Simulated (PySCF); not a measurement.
Several orderings of computed values.

All species are isolated and taken at one optimised geometry, non-relativistic unless stated. Electronic properties by PySCF.

Dipoles, sizes and rotational constants follow the conformer. The torsions of the flexible species, by atom-mapped SMILES:
- `[H]/[N:1]=[CH:2]\[c:3]1[cH:4][cH:5][cH:6][c:7]([NH2:8])[cH:9]1`: N1–C2–C3–C4 0°, H–N8–C7–C6 163°, H–N8–C7–C6 21°
- `[CH3:1][C@@H:2]1[O:3][C:4](=[O:5])[C@H:6]1[C:7]([F:8])([F:9])[F:10]`: C4–C6–C7–F8 45°
- `[CH2:1]=[CH:2][CH2:3][C:4]([F:5])([F:6])[C:7]([F:8])([F:9])[F:10]`: C1–C2–C3–C4 119°, C2–C3–C4–F5 62°, C3–C4–C7–F8 60°
- `[CH3:1]/[N:2]=[CH:3]/[c:4]1[cH:5][cH:6][cH:7][n:8][cH:9]1`: N2–C3–C4–C5 1°
- `[H]/[N:1]=[CH:2]/[c:3]1[cH:4][cH:5][c:6]([NH2:7])[cH:8][cH:9]1`: N1–C2–C3–C4 0°, H–N7–C6–C5 -19°, H–N7–C6–C5 -164°
- `[CH3:1][CH2:2][n+:3]1[cH:4][cH:5][nH:6][cH:7]1`: C1–C2–N3–C4 86°
- `[CH3:1][CH2:2][n:3]1[n:4][cH:5][c:6]([C:7]#[N:8])[n:9]1`: C1–C2–N3–N4 -88°
- `[CH2:1]=[C:2]([CH:3]=[O:4])[SiH2:5][C:6](=[O:7])[OH:8]`: C1–C2–C3–O4 176°, C1–C2–Si5–C6 128°, C2–Si5–C6–O7 -42°, H–O8–C6–Si5 -176°

Problem. Rank by lowest triplet excitation (Tamm–Dancoff), lowest first (TDA PBE0/def2-SVPD at GFN2-xTB geometries).
A. `[H]/N=C\C1=CC=CC(N)=C1`
B. `C/N=C/c1cccnc1`
C. `C[C@@H]1OC(=O)[C@H]1C(F)(F)F`
D. `Cc1[nH]cc[n+]1C`
E. `C=CCC(F)(F)C(F)(F)F`
F. `C#Cc1c(C)cnn1C`

Solution. A (3.14 eV), B (3.42 eV), F (3.70 eV), E (4.46 eV), D (4.56 eV), C (5.37 eV).

Problem. Rank by electronic spatial extent ⟨r²⟩ about the centre of nuclear charge, lowest first (PBE0/def2-SVPD at GFN2-xTB geometries).
A. `C#CC1=C(C)C=NN1C`
B. `Nc1cccc(c1)/C=N\[H]`
C. `CC[N+]1=CNC=C1`
D. `C(=N\[H])/c1ccc(cc1)N`
E. `Cc1[nH]cc[n+]1C`
F. `C/N=C/c1cccnc1`

Solution. E (681 bohr²), C (742 bohr²), A (1155 bohr²), B (1278 bohr²), D (1315 bohr²), F (1419 bohr²).

Problem. Rank by static isotropic polarisability, lowest first (PBE0/def2-SVPD at GFN2-xTB geometries).
A. `n1(CC)nc(cn1)C#N`
B. `C#CC1=C(C)C=NN1C`
C. `C/N=C/C1=CC=CN=C1`
D. `Cc1[nH]cc[n+]1C`
E. `[H]/N=C/c1ccc(N)cc1`

Solution. D (65.1 au), A (83.7 au), B (96.6 au), C (100.4 au), E (104.9 au).

Problem. Rank by smallest rotational constant, highest first (GFN2-xTB).
A. `FC(C(F)(F)F)(CC=C)F`
B. `CC[n+]1cc[nH]c1`
C. `Cc1[nH]cc[n+]1C`
D. `OC([SiH2]C(=C)C=O)=O`
E. `C#Cc1c(C)cnn1C`

Solution. C (1.819 GHz), B (1.716 GHz), D (1.113 GHz), E (1.010 GHz), A (0.835 GHz).

Problem. By how much do the two ends of that ranking differ?

Solution. By 0.984 GHz, between `Cc1[nH]cc[n+]1C` and `C=CCC(F)(F)C(F)(F)F`.

Problem. Rank by HOMO–LUMO gap, highest first (PBE0/def2-SVPD at GFN2-xTB geometries).
A. `[H]/N=C\c1cccc(N)c1`
B. `Cc1[nH]cc[n+]1C`
C. `C#CC1=C(C)C=NN1C`
D. `[H]/N=C/C1=CC=C(N)C=C1`

Solution. B (7.05 eV), C (6.05 eV), D (5.05 eV), A (4.92 eV).

Problem. Rank by lowest singlet excitation, lowest first (TDDFT PBE0/def2-SVPD at GFN2-xTB geometries).
A. `CCn1ncc(C#N)n1`
B. `[H]/N=C/C1=CC=C(N)C=C1`
C. `Cc1[nH]cc[n+]1C`
D. `C#Cc1c(C)cnn1C`
E. `C/N=C/c1cccnc1`
F. `[H]/N=C\c1cccc(N)c1`
G. `C=CCC(F)(F)C(F)(F)F`
H. `C[C@@H]1OC(=O)[C@H]1C(F)(F)F`

Solution. F (4.11 eV), E (4.24 eV), B (4.54 eV), D (5.43 eV), H (5.91 eV), A (6.10 eV), C (6.30 eV), G (7.56 eV).

Problem. Give the two extremes of that set as wavelengths.

Solution. `[H]/N=C\c1cccc(N)c1`: 301 nm; `C=CCC(F)(F)C(F)(F)F`: 164 nm.

Timing: 10 timed runs behind this (inputs of 14 to 17 atoms) took 37 s to 2.8 min of wall time each (median 55 s), on one thread of various Arm Neoverse and Intel Xeon processors (where recorded). Some hosts were shared, so the times are rough.
